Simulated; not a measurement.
Values are calculated unless marked as measured or tabulated.
Task: Level of theory: scalar-relativistic Kohn-Sham, LB94 model potential, spin-polarised, spherical densities, finite nucleus; open shells are filled with parallel spins first (spin-orbit coupling, left out, can overturn this in heavy ions); Fermi nuclear charge, rms radius of each element as measured or else 0.836 A^(1/3) + 0.57 fm (a radial shooting solver on a logarithmic mesh with Libxc functionals). Response by self-consistent Sternheimer equations with the Hartree and adiabatic LDA kernel, the relativistic mass of each level held fixed and spin-orbit coupling left out. For heavy and open-shell atoms this level of theory can miss by tens of per cent. Estimate the static dipole polarisabilities of Db3+ ([Rn] 5f14 6d2) and Db5+ ([Rn] 5f14) and the C6 coefficients of the three pairs.

Result: alpha = 9.251 and 3.588 bohr^3; C6 = 60.00 (Db3+-Db3+), 34.47 (Db3+-Db5+), 21.38 (Db5+-Db5+) hartree bohr^6.

Of two timed runs behind this, the shorter took 2.4 s of wall time and the longer 2.7 s, on one thread (processor not recorded).
